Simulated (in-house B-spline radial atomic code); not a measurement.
RPA and G0W0 for F8+, 1s1, highest spin, as one setting changes: the share of exact exchange in the PBE hybrid start. A dash marks a level of low quasi-particle weight. Computed with a B-spline radial code for spherical atoms: all electrons, non-relativistic, point nucleus, each spin shell either full or empty, empty states to l = 9 with an (l + 1/2)⁻⁴ tail; G0W0 by contour deformation at full frequency.

Relativity, left out, deepens the 1s level by about Z⁴α²/8 hartree.

With one electron the exact correlation energy is zero, so what RPA and GW give is self-correlation.

```tsv
share of exact exchange in the PBE hybrid start	mean-field level (eV)	G0W0 level (eV)	RPA correlation (Eh)
0	-1044.91	1s up -1101.72	-0.023028
0.1	?	?	?
0.2	-1056.37	1s up -1101.77	-0.022779
0.3	?	?	?
0.4	-1067.85	1s up -1101.81	-0.022536
0.5	-1073.59	1s up -1101.82	-0.022416
0.6	-1079.33	1s up -1101.84	-0.022299
0.7	-1085.08	1s up -1101.86	-0.022183
0.8	-1090.83	1s up -1101.87	-0.022068
0.9	-1096.58	1s up -1101.89	-0.021955
1	-1102.34	1s up -1101.90	-0.021843
```

Question: What belongs in the row for 0.3?

Answer: mean-field level (eV): -1062.11; G0W0 level (eV): 1s up -1101.79; RPA correlation (Eh): -0.022656.

Question: What belongs in the row for 0.1?

Answer: mean-field level (eV): -1050.64; G0W0 level (eV): 1s up -1101.75; RPA correlation (Eh): -0.022903.

Question: At what share of exact exchange does G0W0 leave the highest level unchanged?

Answer: Near 0.99, where the shift changes sign (-5.301 eV at 0.9, +0.442 eV at 1).

Timing: 11 timed runs behind this took 0.4 to 0.5 s of wall time each (median 0.5 s), on one thread (processor not recorded).
